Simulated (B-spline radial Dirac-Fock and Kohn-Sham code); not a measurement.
Spin-orbit splitting of the 4p hole in neutral atoms, Ir to Cf. These are calculated numbers from a radial finite-basis atomic code; the model is Dirac-Fock energy differences between relaxed states, corrected for Breit and QED terms.

```csv
Z,element,4p1/2 (eV),4p3/2 (eV),splitting (eV)
77,Ir,595.2,510.7,84.55
78,Pt,623.2,532.3,90.87
79,Au,655.7,558.1,97.57
80,Hg,693.4,588.7,104.7
81,Tl,734.5,622.3,112.2
82,Pb,777.0,656.8,120.2
83,Bi,820.8,692.2,128.7
84,Po,866.2,728.5,137.7
85,At,913.0,765.8,147.2
86,Rn,961.2,803.9,157.3
87,Fr,1015.8,847.8,168.0
88,Ra,1072.1,892.8,179.3
89,Ac,1128.4,937.2,191.2
90,Th,1186.1,982.3,203.8
91,Pa,1234.1,1017.0,217.1
92,U,1288.3,1057.2,231.1
93,Np,1343.7,1097.8,246.0
94,Pu,1394.8,1133.2,261.6
95,Am,1452.5,1174.5,278.0
96,Cm,1517.6,1222.1,295.5
97,Bk,1572.2,1258.4,313.8
98,Cf,1634.2,1301.1,333.1
```

Question: How does the splitting scale with Z?

Answer: A power law fitted over this range goes as Z^5.68. A fit of the fourth root gives (Z − 25.9)⁴, with a largest misfit of 1.9 %.
